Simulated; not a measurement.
`[CH3][SnH2][SiH3]` + `N=[CH][SnH3]` → `[SiH3]/N=[CH]\[SnH3]` + `[CH3][SnH3]`  (cleavage of the Si–Sn bond)

Calculated with an electronic-structure code (gas phase, PBE0-D4/def2-TZVP geometries, no zero-point term in ΔE). CCSD(T)/CBS adds triple-zeta CCSD(T) − MP2 to the extrapolated MP2 energy (def2 sets, frozen cores). DFT in def2-TZVPP. B3LYP here is the variant with VWN-RPA as its local correlation; programs differ in this. def2 core potentials past Kr. For Sn outer-core shells are correlated without core-valence functions, which leaves a few kJ/mol of doubt a bond. Each species was taken in one conformer, which may not be the lowest.

Q: Is it downhill or uphill in electronic energy at CCSD(T)/CBS, and by how much? (Best estimate.)

A: the program gave: Downhill: ΔE = -0.03 eV.

Q: What do these levels give: r2SCAN-D4, ωB97M-V, PBE, B3LYP, MP2/def2-QZVPP, CCSD/CBS(def2)? (An estimate is asked.)

A: the program gave: r2SCAN-D4 -0.08, ωB97M-V -0.08, PBE 0.03, B3LYP -0.07, MP2/def2-QZVPP -0.08, CCSD/CBS(def2) -0.02 eV.

Largest T1 diagnostic among the species: 0.015.

The D4 term adds −0.05 eV with B3LYP and −0.02 eV with PBE0; it sums over pairs of atoms, weighted by their polarisabilities, and B3LYP, whose exchange is more repulsive, gets the larger term. In def2-TZVPP, CCSD(T) changes the Hartree–Fock value by +0.07 eV (the triples alone add −0.01 eV) and MP2 changes it by +0.03 eV.

Wall times of runs on species here (8 to 11 atoms): PBE0-D4/def2-TZVPP single point (4 runs), 0.95 to 2.8 s each; B97M-V/def2-TZVPP single point (3 runs), 2.5 to 9 s each; PBE0-D4/def2-TZVP relaxation (4 runs), 4.8 to 84 s each; PBE0-D4/def2-TZVP vibrational analysis (3 runs), 30 s to 2 min each. They ran on 2 to 4 threads of Arm Neoverse V1 or Arm Neoverse V2 (where recorded). Some hosts were shared with other jobs. The program was a development build.
